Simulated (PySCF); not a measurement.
Choosing a molecule for a target property.

Each SMILES stands for a single optimised conformer of the isolated species, non-relativistic unless stated; the electronic structure was computed with PySCF and density fitting.

The conformers computed, where there is a choice (atom-mapped SMILES and torsion angles):
- `[CH3:1][CH2:2][CH2:3][S:4](=[O:5])(=[O:6])[OH:7]`: C1–C2–C3–S4 72°, C2–C3–S4–O5 -82°, H–O7–S4–C3 -133°
- `[CH2:1]=[CH:2][CH2:3][CH2:4][S:5](=[O:6])(=[O:7])[Cl:8]`: C1–C2–C3–C4 3°, C2–C3–C4–S5 -65°, C3–C4–S5–O6 125°
- `[CH3:1][P@:2](=[O:3])([OH:4])[C:5]([F:6])([F:7])[F:8]`: C1–P2–C5–F6 172°, H–O4–P2–C1 145°
- `[CH3:1][CH2:2][C+:3]([CH3:4])/[C:5]([F:6])=[CH:7]/[F:8]`: C1–C2–C3–C4 -83°, C2–C3–C5–F6 -177°
- `[CH3:1][c:2]1[n:3][c:4]([CH2:5][F:6])[n:7][s:8]1`: N3–C4–C5–F6 -87°

(1) Wanted: HOMO energy below -10.8 eV (wB97X-D/def2-SVPD) and lowest singlet excitation below 8.1 eV (TDDFT wB97X-D/def2-SVPD), at GFN2-xTB geometries. Which candidate meets both?
A. `CC[C+](C)/C(F)=C/F`
B. `CCCS(=O)(=O)O`
C. `C=CCCS(=O)(=O)Cl`
D. `C[P@](=O)(O)C(F)(F)F`

(2) Wanted: lowest triplet excitation (Tamm–Dancoff) between 3 eV and 4.3 eV (TDA wB97X-D/def2-SVPD) and electronic spatial extent ⟨r²⟩ about the centre of nuclear charge above 1000 bohr² (wB97X-D/def2-SVPD), at GFN2-xTB geometries. Which candidate meets both?
A. `CC1=NC(CF)=NS1`
B. `CC[C+](C)/C(F)=C/F`
C. `C(=C)CCS(Cl)(=O)=O`
D. `OS(=O)(=O)CCC`

(3) Wanted: smallest rotational constant between 1 GHz and 1.5 GHz (GFN2-xTB) and static isotropic polarisability above 60 au (wB97X-D/def2-SVPD), at GFN2-xTB geometries. Which candidate meets both?
A. `C=CCCS(=O)(=O)Cl`
B. `CC[C+](C)/C(F)=C/F`
C. `CCCS(=O)(=O)O`
D. `C[P@](=O)(O)C(F)(F)F`

## Answers

(1) A. Computed values:
```csv
species,HOMO energy,lowest singlet excitation
CC[C+](C)/C(F)=C/F,-15.35 eV,4.50 eV
CCCS(=O)(=O)O,-10.89 eV,8.22 eV
C[P@](=O)(O)C(F)(F)F,-10.71 eV,8.05 eV
C=CCCS(=O)(=O)Cl,-9.76 eV,5.95 eV
```

(2) A. Computed values:
| species | lowest triplet excitation (Tamm–Dancoff) | electronic spatial extent ⟨r²⟩ about the centre of nuclear charge |
| --- | --- | --- |
| CC[C+](C)/C(F)=C/F | 2.39 eV | 1105 bohr² |
| CC1=NC(CF)=NS1 | 3.99 eV | 1178 bohr² |
| C(=C)CCS(Cl)(=O)=O | 4.65 eV | 1306 bohr² |
| OS(=O)(=O)CCC | 7.84 eV | 889 bohr² |

(3) B. Computed values:
```
             species  smallest rotational constant  static isotropic polarisability
    C=CCCS(=O)(=O)Cl                     0.924 GHz                          86.6 au
  CC[C+](C)/C(F)=C/F                     1.025 GHz                          75.5 au
C[P@](=O)(O)C(F)(F)F                     1.394 GHz                          56.3 au
       CCCS(=O)(=O)O                     1.553 GHz                          66.1 au
```

Cost: 5 timed runs behind this (TDDFT wB97X-D/def2-SVPD; inputs of 12 to 17 atoms) needed 38 to 66 s of wall time each (median 55 s), on one thread of Arm Neoverse V2 (where recorded). Some hosts were shared with other jobs.
